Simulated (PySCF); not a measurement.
## The second ionisation energy along the halogens

Calculated with PySCF 2.14 from differences of total energies of unrestricted determinants, without spin-orbit coupling. Values in eV. The last column holds reference values (NIST; (s) semi-empirical, (t) theoretical, else measured). Unmarked ones compare directly (S terms, centres of terms, or small fine structure); those marked * lie between the lowest fine-structure levels and include a spin-orbit shift.

| element | configurations | UHF | SCS-MP2 (valence and next inner shell) | CCSD (valence) | CCSD(T) (valence) | LDA | PBE | reference |
| --- | --- | --- | --- | --- | --- | --- | --- | --- |
| F (def2-QZVPPD, non-relativistic) | [He] 2s2 2p4 → [He] 2s2 2p3 | 33.401 | 34.883 | 34.780 | 34.809 | 35.279 | 35.428 | 34.950 |
| Cl (def2-QZVPPD, non-relativistic) | [Ne] 3s2 3p4 → [Ne] 3s2 3p3 | 22.593 | 23.598 | 23.605 | 23.642 | 23.978 | 23.844 | 23.771 |
| Br (def2-QZVPPD, non-relativistic) | [Ar] 3d10 4s2 4p4 → [Ar] 3d10 4s2 4p3 | 20.249 | 21.216 | 21.178 | 21.210 | 21.664 | 21.386 | 21.409 |
| At (def2-QZVPPD with the def2 core potential (60 electrons), ECP) | [Xe] 4f14 5d10 6s2 6p4 → [Xe] 4f14 5d10 6s2 6p3 | 16.644 | 17.573 | 17.501 | 17.532 | 18.065 | 17.723 | 17.88 ± 0.02 (s) * |

Task: Fill in the row of I (def2-QZVPPD with the def2 core potential (28 electrons), ECP) ([Kr] 4d10 5s2 5p4 → [Kr] 4d10 5s2 5p3).

Result: UHF 17.687; SCS-MP2 (valence and next inner shell) 18.595; CCSD (valence) 18.565; CCSD(T) (valence) 18.598; LDA 19.043; PBE 18.732; reference 18.750 (eV).

For At a determinant mixes LS terms or the coupling is close to jj, so these rows are model values.

"Valence" correlates the outer s and p shells and, in groups 3 to 12 and the f block, the outer d or f shell, open or full, or the next shell where the ion has no valence electron left; the wider scheme adds the next inner shell.
